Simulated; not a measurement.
Calculated with an electronic-structure code (gas phase, PBE0-D4/def2-TZVP geometries, no zero-point term in ΔE). CCSD(T)/CBS is the MP2 limit (def2-TZVPP, def2-QZVPP) plus CCSD(T) − MP2 in def2-TZVPP, frozen cores. Functionals use def2-TZVPP. HSE06 is defined as in plane-wave codes. def2 core potentials past Kr. For Sn outer-core shells are correlated without core-valence functions, which leaves a few kJ/mol of doubt a bond. Each species was taken in one conformer, which may not be the lowest.

Reaction (formal exchange of groups at a C–Sn bond): `[CH3][Sn]([OH])([Cl])[Cl]` + `c1ccoc1` → `Cc1ccco1` + `[OH][SnH]([Cl])[Cl]`

CCSD(T)/CBS gives +0.32 eV.

(1) Another level gave +0.27 eV. Which?
A. BLYP-D4/def2-TZVPP
B. MP2/def2-TZVPP
C. HSE06/def2-TZVPP
D. LDA (SPW92)/def2-TZVPP

Largest T1 diagnostic among the species: 0.013.

Results:

(1) A. BLYP-D4 0.27, MP2/def2-TZVPP 0.34, HSE06 0.23, LDA (SPW92) 0.14 eV.

From BLYP to BHLYP (50 % exact exchange), in def2-TZVPP and without D4, ΔE moves by −0.05 eV. At CCSD(T), def2-SVP lies −0.20 eV from the extrapolated value and def2-TZVPP −0.03 eV.

CCSD(T)/CBS has its own doubt, a few kJ/mol and more with outer-core shells, so smaller differences from it don't rank the levels.

Wall-clock times of runs on species here (6 to 12 atoms): BLYP-D4/def2-TZVPP single point (4 runs), 2.8 to 4.7 s each on 2 to 4 threads; PBE0-D4/def2-TZVP vibrational analysis (3 runs), 82 s to 4.6 min each on 2 to 4 threads, plus one NVIDIA H100 GPU for one of the runs. The processor was AMD EPYC 7R13 (where recorded). Some hosts and some GPUs were shared, and the program was a development build.
